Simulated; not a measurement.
Reaction (redistribution): `C=C[SiH2]I` + `[OH][GeH2][SiH](O)F` → `O[SiH](F)[SiH2]I` + `C=[CH][GeH2][OH]`

Computed with an electronic-structure code on PBE0-D4/def2-TZVP structures; ΔE is electronic, products minus reactants. CBS: MP2 limit from def2 TZ/QZ plus the TZ coupled-cluster correction, frozen cores. Functionals use def2-TZVPP. Elements past krypton have def2 core potentials. For Ge, I outer-core shells are correlated without core-valence functions, which leaves a few kJ/mol of doubt a bond. Scalar relativity is left out up to krypton. Each species was taken in one conformer, which may not be the lowest.

Question: Is it downhill or uphill in electronic energy at CCSD(T)/CBS, and by how much? (An estimate is asked.)

Answer: The calculation gave: Uphill: ΔE = +14.3 kJ/mol.

Question: What do these levels give: PBE0, HF/def2-TZVPP, HF/def2-QZVPP, SCS-MP2/def2-QZVPP, MP2/CBS(def2), CCSD/CBS(def2)? (Estimate.)

Answer: Computed: PBE0 15.7, HF/def2-TZVPP 19.0, HF/def2-QZVPP 20.0, SCS-MP2/def2-QZVPP 16.4, MP2/CBS(def2) 16.6, CCSD/CBS(def2) 15.5 kJ/mol.

Largest T1 diagnostic among the species: 0.012.

In def2-TZVPP, CCSD(T) changes the Hartree–Fock value by −6.4 kJ/mol (the triples alone add −1.2 kJ/mol) and MP2 changes it by −4.1 kJ/mol.

Wall-clock times of runs on species here (9 to 10 atoms): PBE0-D4/def2-TZVPP single point (4 runs), 2.3 to 4.4 s each; CCSD(T)/def2-TZVPP single point (4 runs), 1.8 to 5.3 min each. They ran on 4 threads of Arm Neoverse V1 or Arm Neoverse V2. The hosts were shared with other jobs. The program was a development build.
